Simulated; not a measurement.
Results of a calculation; reference values are marked as such.
All-electron atom: Ba3+ in [Kr] 4d9.75 5s2 5p5 4f0.25 (fractional occupations, a model configuration).

Level of theory: scalar-relativistic Kohn-Sham, PW91, spin-polarised, spherical densities, finite nucleus; open shells are filled with parallel spins first (spin-orbit coupling, left out, can overturn this in heavy ions); Fermi nuclear charge, rms radius 4.8378 fm (a radial shooting solver on a logarithmic mesh with Libxc functionals).

Energy parts (eV):
total: -221325.20
kinetic: 233629.54
electron-nucleus: -534086.61
Hartree: 84512.07
exchange-correlation: -5380.20

Orbitals (lengths in bohr, moments of r in powers of bohr; r(max) is where P^2 peaks; r(90%) holds 90 % of the orbital's charge):
\begin{tabular}{lrrrrrr}
orbital & occ. & eigenvalue (eV) & r(90%) & <r> & <1/r> & r(max) \\ \hline
1s up & 1 & -37288.90 & 0.0461 & 0.02558 & 60.69 & 0.01643 \\
1s down & 1 & -37288.84 & 0.0461 & 0.02558 & 60.69 & 0.01643 \\
2s up & 1 & -5917.779 & 0.170 & 0.1098 & 13.96 & 0.09288 \\
2s down & 1 & -5917.645 & 0.170 & 0.1098 & 13.96 & 0.09288 \\
2p up & 3 & -5310.150 & 0.157 & 0.09618 & 13.28 & 0.07462 \\
2p down & 3 & -5310.019 & 0.157 & 0.09618 & 13.28 & 0.07462 \\
3s up & 1 & -1270.733 & 0.429 & 0.2920 & 5.043 & 0.2663 \\
3s down & 1 & -1270.585 & 0.429 & 0.2919 & 5.044 & 0.2663 \\
3p up & 3 & -1075.899 & 0.434 & 0.2899 & 4.785 & 0.2605 \\
3p down & 3 & -1075.738 & 0.434 & 0.2899 & 4.785 & 0.2605 \\
3d up & 5 & -792.7812 & 0.417 & 0.2665 & 4.536 & 0.2151 \\
3d down & 5 & -792.6010 & 0.417 & 0.2665 & 4.536 & 0.2151 \\
4s up & 1 & -270.9366 & 0.967 & 0.6732 & 2.086 & 0.6246 \\
4s down & 1 & -270.3761 & 0.967 & 0.6731 & 2.086 & 0.6246 \\
4p up & 3 & -207.9969 & 1.04 & 0.7145 & 1.922 & 0.6530 \\
4p down & 3 & -207.4316 & 1.04 & 0.7143 & 1.923 & 0.6531 \\
4d up & 5 & -116.5445 & 1.20 & 0.7975 & 1.660 & 0.6940 \\
4d down & 4.75 & -115.9489 & 1.20 & 0.7968 & 1.661 & 0.6940 \\
4f up & 0.25 & -23.5043 & 2.20 & 1.269 & 1.053 & 0.8045 \\
4f down & 0 & -22.7471 & 2.20 & 1.267 & 1.056 & 0.8021 \\
5s up & 1 & -58.6698 & 2.28 & 1.597 & 0.8254 & 1.456 \\
5s down & 1 & -57.6573 & 2.29 & 1.598 & 0.8257 & 1.454 \\
5p up & 3 & -42.8938 & 2.63 & 1.823 & 0.7144 & 1.635 \\
5p down & 2 & -41.9057 & 2.64 & 1.830 & 0.7122 & 1.635 \\
\end{tabular}

The highest occupied level is 4f up at -23.504 eV. The electron density at the nucleus is 3.344e+05 e/bohr^3 (large components only). The spin density at the nucleus is -0.9942 e/bohr^3 (1s -0.3094, 2s -0.2304, 3s -0.1219, 4s 0.0320, 5s -0.3645). Spin moment in Bohr magnetons: 1.5. Summed over all electrons, <r^2> = 38.40 bohr^2, which gives a Langevin (diamagnetic) susceptibility term of -30.4 x 10^-6 cm^3/mol.

Cost: the calculation behind this took 0.33 s of wall time on one thread (processor not recorded).
